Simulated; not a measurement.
Hs+, configuration [Rn] 5f14 6d5 7s2. Method: scalar-relativistic Kohn-Sham, PBE, spin-polarised, spherical densities, finite nucleus; open shells are filled with parallel spins first (spin-orbit coupling, left out, can overturn this in heavy ions); Fermi nuclear charge, rms radius 5.97 fm (estimated from 0.836 A^(1/3) + 0.57 fm); computed with a radial shooting solver on a logarithmic mesh with Libxc functionals.

Radial electron density D(r) = 4 pi r^2 rho(r):

| r (bohr) | D(r) (e/bohr) | spin D(r) |
|---|---|---|
| 0.001622 | 86.69 | -0.0000431 |
| 0.002216 | 111.8 | -0.0000658 |
| 0.003027 | 137.2 | -0.000109 |
| 0.004135 | 157.7 | -0.000200 |
| 0.005649 | 167.0 | -0.000395 |
| 0.007717 | 161.3 | -0.000781 |
| 0.01054 | 146.7 | -0.00137 |
| 0.0144 | 142.7 | -0.00156 |
| 0.01968 | 168.6 | 0.00151 |
| 0.02688 | 211.3 | 0.0162 |
| 0.03673 | 220.1 | 0.0570 |
| 0.05017 | 185.5 | 0.127 |
| 0.06854 | 186.3 | 0.168 |
| 0.09364 | 221.5 | 0.0783 |
| 0.1279 | 180.0 | -0.0252 |
| 0.1748 | 150.4 | 0.166 |
| 0.2388 | 168.6 | 0.235 |
| 0.3262 | 100.6 | -0.00356 |
| 0.4456 | 66.00 | 0.484 |
| 0.6088 | 63.22 | 0.343 |
| 0.8317 | 37.68 | -0.0297 |
| 1.136 | 20.12 | 1.89 |
| 1.552 | 9.785 | 3.39 |
| 2.121 | 4.390 | 2.42 |
| 2.897 | 1.704 | 0.847 |
| 3.958 | 0.3868 | 0.128 |
| 5.407 | 0.03799 | 0.00545 |
| 7.387 | 0.001140 | -0.0000740 |

D(r) has 5 maxima, at r = 0.00588, 0.0331, 0.0952, 0.226, 0.523 bohr, and minima at 0.0131, 0.0584, 0.164, 0.439 bohr, inside which lie 1.78, 10.54, 30.35, 63.01 electrons.

The run behind this took 0.37 s of wall time on one thread (processor not recorded).
